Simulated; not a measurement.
Ce XXVIII, 31 electrons, occupied as [Ar] 3d9 4s2 4p1 4f1 (not the ground configuration).

Method: scalar-relativistic Kohn-Sham, LDA (Slater exchange, Perdew-Wang correlation), spin-unpolarised, spherical densities, finite nucleus; Fermi nuclear charge, rms radius 4.8771 fm; computed with a radial shooting solver on a logarithmic mesh with Libxc functionals.

Energy parts (eV):
total: -230069.12
kinetic: 244381.76
electron-nucleus: -527668.17
Hartree: 57800.42
exchange-correlation: -4583.12

Orbitals (lengths in bohr, moments of r in powers of bohr):
| orbital | occ. | eigenvalue (eV) | <r> | <r^2> |
|---|---|---|---|---|
| 1s | 2 | -41192.38 | 0.02459 | 0.0008220 |
| 2s | 2 | -7387.587 | 0.1051 | 0.01302 |
| 2p | 6 | -6722.952 | 0.09215 | 0.01036 |
| 3s | 2 | -2257.652 | 0.2736 | 0.08541 |
| 3p | 6 | -2045.963 | 0.2702 | 0.08444 |
| 3d | 9 | -1753.901 | 0.2448 | 0.07019 |
| 4s | 2 | -1019.608 | 0.5637 | 0.3566 |
| 4p | 1 | -940.8449 | 0.5767 | 0.3755 |
| 4f | 1 | -717.8113 | 0.5544 | 0.3468 |

The highest occupied level is 4f at -717.81 eV. Summed over all electrons, <r^2> = 2.834 bohr^2, which gives a Langevin (diamagnetic) susceptibility term of -2.24 x 10^-6 cm^3/mol.

The calculation behind this needed 0.12 s of wall time on one thread (processor not recorded).
